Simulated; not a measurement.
Stretching the N5–H6 bond in AlH6N (SMILES N.[AlH3]) (multiplicity 1 held, fragments rigid). Energies count from the point at 1.016 Å.
Geometry at that point (charge 0, multiplicity 1):
```xyz
8

Al    -0.64629    -0.10851     0.47669
H      0.06708    -0.81536     1.71784
H     -1.09282     1.41420     0.65275
H     -1.52516    -1.02711    -0.48912
N      1.00801     0.16924    -0.74348
H      0.74689     0.62278    -1.61427
H      1.44480    -0.71875    -0.97341
H      1.70493     0.75018    -0.28635
```

Restricted levels (R-, RO-) in cc, def2 and unpolarised 6-31G sets keep to the state of the molecule at rest. Unrestricted levels (U-) break spin symmetry where that is lower. Active spaces are followed from a long bond inwards. Levels need not reach the same state.

Cores are frozen in the correlated methods.

Codes used: unnamed code (Gaussian orbitals). Each number belongs to the level named beside it.

```
level                                      energy at R = 3.251 Å (kcal/mol)
-----------------------------------------  --------------------------------
R-HF/cc-pV(D+d)Z                                                     211.73
U-MP2/cc-pV(D+d)Z                                                    121.39
R-SCS-MP2/cc-pV(D+d)Z                                                   [?]
U-SCS-MP2/cc-pV(D+d)Z                                                121.12
U-CCSD/cc-pV(D+d)Z                                                   118.54
R-CCSD(T)/cc-pV(D+d)Z                                                111.56
CASSCF(2,2)/cc-pV(D+d)Z                                                 [?]
FIC-NEVPT4(SD) on CASSCF(2,2)/cc-pV(D+d)Z                            119.04
FIC-MRCISD+Q on CASSCF(2,2)/cc-pV(D+d)Z                              118.66
```

At this length R-CCSD(T) (111.56) falls below FIC-MRCISD+Q (118.66) and FIC-NEVPT4(SD) (119.04): coupled cluster on a closed-shell reference breaks down as the bond comes apart, so its value is a failure of the method and not the bond's true energy.

Question: Fill in the missing entries.

Answer: 
- R-SCS-MP2/cc-pV(D+d)Z, energy at R = 3.251 Å (kcal/mol): 134.59
- CASSCF(2,2)/cc-pV(D+d)Z, energy at R = 3.251 Å (kcal/mol): 107.93

Doubts at one or more of the structures used: a restricted determinant that unrestricted orbitals would lower (R-HF/cc-pV(D+d)Z, R-SCS-MP2/cc-pV(D+d)Z, R-CCSD(T)/cc-pV(D+d)Z); a spin-contaminated determinant (U-MP2/cc-pV(D+d)Z, U-SCS-MP2/cc-pV(D+d)Z, U-CCSD/cc-pV(D+d)Z); other coupled-cluster roots lie near (R-CCSD(T)/cc-pV(D+d)Z).

The program is a code for electronic structure.
